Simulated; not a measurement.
A structure relaxed at PBE-D4/def2-SVP, charge 0, triplet:

```xyz
31

C     1.867    2.553    0.732
C     0.371    0.501   -3.189
C    -0.400    0.910    2.557
C    -1.571    1.443    1.729
C     0.832   -2.451   -0.917
C    -0.568   -2.230   -1.495
N     1.941    1.480    0.193
N    -0.096    1.036   -2.217
N     0.297   -0.168    1.821
N    -1.056    1.852    0.419
N     1.552   -1.177   -0.963
N    -1.248   -1.128   -0.778
Ni    0.272    0.370   -0.299
S     1.636    3.976    1.488
S     1.036   -0.329   -4.422
H    -0.068   -1.093    2.085
H     1.300   -0.156    2.045
H    -0.751    0.587    3.561
H     0.318    1.744    2.709
H    -2.333    0.646    1.579
H    -2.070    2.266    2.289
H    -0.490    2.716    0.513
H    -1.793    2.049   -0.268
H     1.795   -0.940   -1.943
H     2.430   -1.182   -0.430
H     1.335   -3.270   -1.482
H     0.764   -2.785    0.142
H    -0.455   -1.932   -2.559
H    -1.150   -3.178   -1.475
H    -1.826   -1.489   -0.007
H    -1.870   -0.621   -1.420
```

(1) Give its formula, name or SMILES and point group.

(2) Summarise the bond lengths by kind (pairs closer than 1.2 times the sum of covalent radii, bridged metal pairs left out).

Results:

(1) cis-Ni(NCS)2(en)2 (C6H16N6NiS2). Point group C2 (tolerance 0.1 Å).

(2) 6 × N–Ni 2.06 to 2.19 Å; 6 × C–N 1.20 to 1.48 Å; 2 × C–C 1.53 Å; 2 × C–S 1.63 Å; 8 × C–H 1.11 Å; 8 × H–N 1.03 to 1.04 Å. The metal has 6 neighbours: N 2.06 Å, N 2.06 Å, N 2.19 Å, N 2.12 Å, N 2.12 Å, N 2.19 Å.

Another isomer (triplet) lies 0.51 eV lower at PBE0-D4/def2-TZVP; other spin states weren't run for this one.

The PBE-D4/def2-SVP relaxation behind this (31 atoms in its input) took 47 s of wall time on one NVIDIA H100 GPU, with 2 threads of AMD EPYC 7R13. The command was `dft run in.yaml --threads 2 --pin off --events-out ev --progress --plain --max-ram 32768MiB --backend cuda --devices 0, --max-vram 18GiB`. The host and GPU were shared, and the program was a development build.
